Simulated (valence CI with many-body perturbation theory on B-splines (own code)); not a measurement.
**Cf⁸³⁺: electric-dipole lines**

Computed by configuration interaction combined with many-body perturbation theory (CI+MBPT): five valence electrons over a frozen Dirac-Fock core [Ne], radial functions for each j: 11 s, 11 p, 10 d, 8 f, 5 g, 2 h, with the one-electron correlation potential Σ1, the two-electron term Σ2, the three-electron term Σ3, Breit, model QED; selected CI, second order for the rest, scaled by the run's own slope (own B-spline code, finite nucleus).

No measured spectrum was set against this ion. As an estimate, large intervals hold to a few tenths of a per cent, small ones and those within an open d or f shell to about a per cent. Among the levels kept, up to 3400 cm⁻¹ of a level comes from second order outside the variational space, and about a tenth of that is noise between levels of different J, which matters for small intervals.

Lines 151 to 200 of 596 in falling wavelength, among levels below 293.74 Ry, chosen from the strongest by gf and those to the six lowest levels. Wavelengths and rates use the calculated energies. Electric multipoles are in the length gauge, E1 and E2 with the static RPA response of the core. Weak lines are less certain than strong ones. Lines between different terms over intervals too small for the method are left out, as are lines whose strength nearly cancels. The highest levels of a list are the least certain.

Levels are named by their leading jj configuration (3d3/2^4 stands for four electrons in 3d with j = 3/2), which in mixed levels can hold well under half, so a name can repeat and another be missing. Letters in brackets count levels of one name in rising energy.

```csv
λ vac (Å),Upper,Lower,A (s⁻¹),S (a.u.)
18.88,(3s 3p1/2^2 3d3/2 3d5/2) J=3/2 [b],(3s 3p1/2^2 3p3/2 3d3/2) J=3/2 [b],6.56e+11,8.72e-03
18.88,(3s 3p1/2 3p3/2^2 3d5/2) J=3/2 [a],(3s 3p1/2 3p3/2^3) J=3/2 [a],1.14e+12,1.51e-02
18.87,(3s 3p1/2^2 3p3/2 3d5/2) J=7/2 [a],(3s 3p1/2^2 3p3/2^2) J=5/2,1.35e+12,3.59e-02
18.86,(3s 3p1/2^2 3p3/2 3d5/2) J=3/2 [b],(3s 3p1/2^2 3p3/2^2) J=1/2,8.91e+11,1.18e-02
18.85,(3s^2 3p1/2 3d3/2 3d5/2) J=3/2 [a],(3s^2 3p1/2 3p3/2 3d3/2) J=1/2 [a],4.72e+11,6.24e-03
18.84,(3s 3p1/2 3p3/2^2 3d5/2) J=3/2 [d],(3s 3p1/2 3p3/2^3) J=3/2 [b],1.57e+12,2.08e-02
18.84,(3s^2 3p3/2 3d3/2 3d5/2) J=1/2 [b],(3s^2 3p3/2^2 3d3/2) J=3/2 [b],1.39e+12,9.16e-03
18.81,(3s 3p1/2 3p3/2^2 3d5/2) J=5/2 [b],(3s 3p1/2 3p3/2^3) J=3/2 [a],1.09e+12,2.15e-02
18.81,(3s 3p1/2 3p3/2^2 3d5/2) J=5/2 [d],(3s 3p1/2 3p3/2^3) J=5/2,1.28e+12,2.52e-02
18.80,(3s^2 3p1/2 3d3/2 3d5/2) J=5/2 [b],(3s^2 3p1/2 3p3/2 3d3/2) J=5/2 [a],4.08e+11,8.02e-03
18.79,(3s^2 3p1/2 3p3/2 3d5/2) J=7/2 [b],(3s^2 3p1/2 3p3/2^2) J=5/2,2.21e+12,5.79e-02
18.78,(3s^2 3p1/2 3d3/2 3d5/2) J=5/2 [a],(3s^2 3p1/2 3p3/2 3d3/2) J=3/2 [a],1.54e+12,3.03e-02
18.77,(3s^2 3p3/2 3d3/2 3d5/2) J=5/2 [d],(3s^2 3p3/2^2 3d3/2) J=3/2 [b],1.28e+12,2.50e-02
18.74,(3s 3p1/2^2 3d5/2^2) J=5/2,(3s 3p1/2^2 3p3/2 3d5/2) J=7/2 [a],2.64e+11,5.14e-03
18.73,(3s^2 3p3/2 3d3/2 3d5/2) J=3/2 [b],(3s^2 3p3/2^2 3d3/2) J=1/2,3.02e+11,3.92e-03
18.73,(3s 3p1/2^2 3d3/2 3d5/2) J=9/2,(3s 3p1/2^2 3p3/2 3d3/2) J=7/2,1.29e+12,4.19e-02
18.73,(3s^2 3p1/2 3d5/2^2) J=1/2,(3s^2 3p1/2 3p3/2 3d5/2) J=1/2,9.18e+11,5.95e-03
18.72,(3s 3p1/2^2 3d3/2 3d5/2) J=3/2 [a],(3s 3p1/2^2 3p3/2 3d3/2) J=1/2 [a],9.31e+11,1.21e-02
18.72,(3s^2 3p3/2^2 3d5/2) J=3/2,(3s^2 3p3/2^3) J=3/2,2.26e+12,2.92e-02
18.70,(3s^2 3p1/2 3d3/2 3d5/2) J=1/2,(3s^2 3p1/2 3p3/2 3d3/2) J=1/2 [a],1.23e+12,7.96e-03
18.68,(3s 3p1/2^2 3d5/2^2) J=1/2,(3s 3p1/2^2 3p3/2 3d5/2) J=3/2 [b],1.57e+12,1.01e-02
18.68,(3s^2 3p3/2 3d3/2 3d5/2) J=5/2 [c],(3s^2 3p3/2^2 3d3/2) J=3/2 [a],1.71e+12,3.31e-02
18.66,(3s^2 3p1/2 3d5/2^2) J=9/2,(3s^2 3p1/2 3p3/2 3d5/2) J=9/2,6.99e+11,2.24e-02
18.63,(3s 3p1/2 3p3/2^2 3d5/2) J=5/2 [f],(3s 3p1/2 3p3/2^3) J=3/2 [b],2.23e+12,4.27e-02
18.62,(3s^2 3p1/2 3d5/2^2) J=1/2,(3s^2 3p1/2 3p3/2 3d5/2) J=3/2 [b],2.33e+12,1.48e-02
18.61,(3s 3p1/2 3p3/2^2 3d5/2) J=7/2 [e],(3s 3p1/2 3p3/2^3) J=5/2,2.27e+12,5.77e-02
18.60,(3s^2 3p1/2 3d3/2 3d5/2) J=7/2 [b],(3s^2 3p1/2 3p3/2 3d3/2) J=5/2 [b],1.41e+12,3.57e-02
18.60,(3s^2 3p3/2 3d3/2 3d5/2) J=7/2 [c],(3s^2 3p3/2^2 3d3/2) J=5/2,2.18e+12,5.53e-02
18.59,(3s 3p1/2^2 3d3/2 3d5/2) J=3/2 [a],(3s 3p1/2^2 3p3/2 3d3/2) J=3/2 [a],3.17e+11,4.02e-03
18.58,(3s^2 3p1/2 3d5/2^2) J=3/2,(3s^2 3p1/2 3p3/2 3d5/2) J=5/2 [a],4.20e+11,5.33e-03
18.57,(3s 3p1/2^2 3d5/2^2) J=1/2,(3s 3p1/2^2 3p3/2 3d5/2) J=1/2,8.03e+11,5.07e-03
18.53,(3s 3p1/2 3p3/2^2 3d5/2) J=3/2 [b],(3s 3p1/2 3p3/2^3) J=3/2 [a],8.22e+11,1.03e-02
18.53,(3s^2 3p3/2 3d3/2 3d5/2) J=3/2 [c],(3s^2 3p3/2^2 3d3/2) J=1/2,1.57e+12,1.98e-02
18.53,(3s^2 3p3/2^2 3d5/2) J=5/2 [b],(3s^2 3p3/2^3) J=3/2,3.15e+12,5.94e-02
18.53,(3s^2 3p1/2 3p3/2 3d5/2) J=5/2 [b],(3s^2 3p1/2 3p3/2^2) J=3/2,2.23e+12,4.19e-02
18.52,(3s 3p1/2 3p3/2^2 3d5/2) J=3/2 [e],(3s 3p1/2 3p3/2^3) J=1/2,2.00e+12,2.50e-02
18.50,(3s^2 3p1/2 3d5/2^2) J=5/2,(3s^2 3p1/2 3p3/2 3d5/2) J=5/2 [a],1.58e+12,2.97e-02
18.48,(3s 3p1/2 3p3/2^2 3d5/2) J=5/2 [e],(3s 3p1/2 3p3/2^3) J=5/2,8.24e+11,1.54e-02
18.47,(3s 3p1/2^2 3d5/2^2) J=5/2,(3s 3p1/2^2 3p3/2 3d5/2) J=5/2,1.56e+12,2.91e-02
18.45,(3s^2 3p1/2 3d5/2^2) J=3/2,(3s^2 3p1/2 3p3/2 3d5/2) J=3/2 [a],1.81e+12,2.25e-02
18.43,(3s^2 3p1/2 3p3/2 3d5/2) J=3/2 [b],(3s^2 3p1/2 3p3/2^2) J=5/2,1.99e+11,2.46e-03
18.42,(3s 3p1/2^2 3d5/2^2) J=3/2,(3s 3p1/2^2 3p3/2 3d5/2) J=3/2 [a],1.00e+12,1.24e-02
18.38,(3s 3p1/2^2 3d3/2 3d5/2) J=7/2 [b],(3s 3p1/2^2 3p3/2 3d3/2) J=7/2,1.65e+11,4.05e-03
18.38,(3s^2 3p3/2 3d3/2 3d5/2) J=3/2 [c],(3s^2 3p3/2^2 3d3/2) J=3/2 [a],6.64e+11,8.14e-03
18.35,(3s 3p1/2 3p3/2^2 3d5/2) J=5/2 [c],(3s 3p1/2 3p3/2^3) J=3/2 [a],1.23e+12,2.25e-02
18.35,(3s^2 3p3/2 3d3/2 3d5/2) J=5/2 [c],(3s^2 3p3/2^2 3d3/2) J=5/2,6.40e+11,1.17e-02
18.34,(3s 3p1/2^2 3d5/2^2) J=9/2,(3s 3p1/2^2 3p3/2 3d5/2) J=9/2,6.77e+11,2.06e-02
18.34,(3s 3p1/2^2 3p3/2 3d5/2) J=7/2 [b],(3s 3p1/2^2 3p3/2^2) J=5/2,6.51e+11,1.59e-02
18.33,(3s^2 3p1/2 3d5/2^2) J=7/2,(3s^2 3p1/2 3p3/2 3d5/2) J=7/2 [a],7.83e+11,1.91e-02
18.28,(3s^2 3p3/2 3d3/2 3d5/2) J=9/2 [b],(3s^2 3p3/2^2 3d3/2) J=7/2,2.50e+12,7.54e-02
```

Timing: the run behind this needed 2.7 min (wall time) on one thread of Arm Neoverse V1. The host was shared, so the time is rough.
